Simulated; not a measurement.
One step, two centres

Insertion of a multiple bond into an element–hydrogen or element–carbon bond (the π bond opens), with the central atom changed down its group and all else kept; in the first member these bonds form or tighten: B–C, C–C; these break or loosen: B–C.

Gas-phase electronic energies, without zero-point energy, by CCSD(T) at an estimated basis limit (MP2 extrapolated from triple and quadruple zeta, plus CCSD(T) − MP2 in triple zeta); the program, def2-TZVPP and QZVPP, frozen cores, on PBE0-D4/def2-TZVP structures. Extrapolation: Hartree–Fock as exp(−7.88 √X), correlation as X^−2.97. All energies, in kcal/mol, count from the separated reactants, without counterpoise correction; the start and end structures are the complexes reached by relaxing down from the saddle, and deeper ones may exist. Brackets give SMILES, or, where every atom is bracketed, only which atoms are joined. Steps whose reference was doubtful or whose search ended elsewhere are left out.

| reactants | products | start structure | saddle | end structure | saddle by PBE-D4/TZ |
| --- | --- | --- | --- | --- | --- |
| C₃H₉B ([CH3][B]([CH3])[CH3]) + C₂H₄ (C=C) | C₅H₁₃B ([CH3][CH2][CH2][B]([CH3])[CH3]) | -2.33 | ? | -23.73 | 16.64 |
| C₃H₉Al ([CH3][Al]([CH3])[CH3]) + C₂H₄ (C=C) | C₅H₁₃Al ([CH3][CH2][CH2][Al]([CH3])[CH3]) | -8.65 | 17.28 | -22.09 | 8.96 |

Task: What is the height of the saddle for C₃H₉B ([CH3][B]([CH3])[CH3]) + C₂H₄ (C=C)? (An estimate is asked for; the value comes from the calculation.)

Result: Computed: 23.95 kcal/mol relative to the separated reactants, the higher of the two; above its start structure the barrier is 23.95 − (-2.33) ≈ 26.29 kcal/mol.

Aluminium, larger and more positive than boron, binds the incoming molecule more strongly, and well and saddle both drop.

Task: How do the PBE-D4 saddles lie against the coupled-cluster estimate?

Result: Both lower, by 7.31 to 8.32 kcal/mol.

T1 diagnostic: at most 0.013.

For scale, one of the runs: CCSD(T)/def2-TZVPP, 379 basis functions, launched by `dft run in.yaml --threads 4 --pin off --events-out ev --progress --plain --max-ram 46080MiB --backend cuda --devices 0, --max-vram 37GiB`. Hardware: 4 CPU threads of an AMD EPYC 7R13 and a share of one NVIDIA H100, shared host. Wall time 8.5 s; peak host memory 0.9 GiB.
